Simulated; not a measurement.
Problem. Successive ionisation energies (eV) of one element, from differences of total energies of ions in their ground configurations, starting at charge 0: 9.486, 17.455, 26.119, 39.989, 50.610, 75.122, 87.703, 131.15, 151.00, 171.46, 192.48, 214.03. Calculated with a radial shooting solver on a logarithmic mesh with Libxc functionals: Dirac Kohn-Sham, PBEsol, spin-unpolarised, spherical densities, finite nucleus; open shells fill j = l - 1/2 first; Fermi nuclear charge, rms radius 5.5391 fm. Which element is it?

Solution. Astatine (Z = 85). The first species listed is At in [Hg] 6p5, the last At11+ in [Xe] 4f14 5d6.

Run times: 13 timed runs behind this took 0.14 to 2.8 s of wall time each (median 0.15 s), on one thread (processor not recorded).
